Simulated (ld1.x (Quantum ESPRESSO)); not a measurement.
## Configuration tests for uranium (U) (TM semilocal)

uranium, norm-conserving Troullier–Martins (semilocal form), made with ld1.x (Quantum ESPRESSO) 7.5 (PBE, scalar-relativistic). Core [Xe] 4f14, reference 5d10 5f3 6s2 6p6 6d1 7s1 7p0 (charge +1). Waves: 6s (bound): rc 1.45 bohr; 6p (bound): rc 3.05 bohr; 5d (bound): rc 1.45 bohr; 5f (bound): rc 1.70 bohr. Local part: the f channel. Core correction: Bessel-smoothed model core inside 0.80 bohr.

Occupied shells without a wave of their own: 6d, 7s. They enter only through the test configuration that unscreens the potential, and ld1.x also counts them in the model core charge.

Energies are relative to the spin-unpolarised reference configuration 5d10 5f3 6s2 6p6 6d1 7s1 7p0; without spin polarisation the order of configurations can differ from experiment. Not all tests gave a result: 4 of 7 tests not solved or not reliable. Left out of the table: 5d10 5f3 6s2 6p6 6d1 7s2 7p0 (pseudo-atom not self-consistent, printed error -12.7 eV); 5d10 5f2 6s2 6p6 6d2 7s2 7p0 (solver errors, printed error -3996 eV); 5d10 5f3 6s2 6p6 6d0 7s2 7p1 (solver errors, printed error -3896 eV); 5d10 5f4 6s2 6p6 6d0 7s2 7p0 (solver errors, printed error -3813 eV).

ld1.x takes every shell without a wave as core, so the model core holds the 6d, 7s electrons as well and exchange and correlation see them twice. This cancels in the reference configuration, but the file is broken for other ones, and its errors say nothing about a proper core correction.

| valence configuration | charge | ΔE all-electron (eV) | error AE − PS (meV) |
| --- | --- | --- | --- |
| 5d10 5f3 6s2 6p6 6d1 7s0 7p0 | +2 | 12.048 | -225 |
| 5d10 5f3 6s2 6p6 6d0 7s0 7p0 | +3 | 30.194 | -708 |
| 5d10 5f3 6s2 6p5 6d1 7s2 7p0 | +1 | 20.882 | +17 |

Levels in the configuration 5d10 5f3 6s2 6p6 6d1 7s0 7p0:

```
level  all-electron (eV)  pseudo (eV)
   5d           -112.043     -112.204
   5f            -16.334      -16.493
   6s            -60.958      -61.109
   6p            -36.277      -36.427
   6d            -14.180      -14.558
```

Note: ghost state, extra bound levels that the all-electron valence spectrum of the same l lacks: p at -5.6 eV; the semilocal form is local in each channel, so this says nothing of the separable form that plane-wave codes build from it. A true bound ghost makes a file unfit for plane-wave use.

Time and hardware: the run behind this took 9.5 s (wall time) on one thread (processor not recorded).
